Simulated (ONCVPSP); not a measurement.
Pseudopotential generation for uranium: ONCV, PBE, scalar-relativistic.

```json
{"Element": "U", "Generator": "ONCVPSP 4.0.1", "Type": "optimised norm-conserving Vanderbilt (ONCV)", "Functional": "PBE", "Relativity": "scalar-relativistic", "Frozen core": "[Xe] 4f14 5d10 6s2", "Valence charge": "12", "Reference configuration": "5f3 6p6 6d1 (charge +2)", "Partial waves": "s scattering state at 0.07 Ha: rc 3.85 bohr, ncon 3, nbas 8, qcut 1.6 1/bohr, 2 projectors, debl 1.3 Ha; 6p: rc 2.75 bohr, ncon 3, nbas 7, qcut 5.2 1/bohr, 1 projector; 6d: rc 4.00 bohr, ncon 5, nbas 10, qcut 4.4 1/bohr, 1 projector; 5f: rc 1.30 bohr, ncon 4, nbas 8, qcut 8.3 1/bohr, local", "Local potential": "the f channel", "Core correction": "Teter function, fcfact 2.25, rcfact 1.25"}
```

All-electron outer shells of the reference configuration (PBE, scalar-relativistic, ld1.x):

```json
{"shell": "6p", "level (eV)": "-36.28", "outermost node (bohr)": "0.89", "outermost maximum (bohr)": "1.61"}
{"shell": "5f", "level (eV)": "-16.33", "outermost node (bohr)": "0.44", "outermost maximum (bohr)": "1.05"}
{"shell": "7s", "level (eV)": "-14.91", "outermost node (bohr)": "1.73", "outermost maximum (bohr)": "3.21"}
{"shell": "6d", "level (eV)": "-14.18", "outermost node (bohr)": "1.07", "outermost maximum (bohr)": "2.29"}
{"shell": "7p", "level (eV)": "-10.12", "outermost node (bohr)": "2.15", "outermost maximum (bohr)": "4.12"}
```

(1) Does the generator finish with these settings?

## Answers

(1) No. ONCVPSP 4.0.1 stopped with "ERROR pspot: first pseudo wave function has node, program will stop": the optimised pseudo-wave of the first projector has a node, so the radial equation cannot be inverted for a potential. It happened in the s channel.

Cost: the ONCVPSP run behind this lasted 0.51 s of wall time on one thread (processor not recorded).
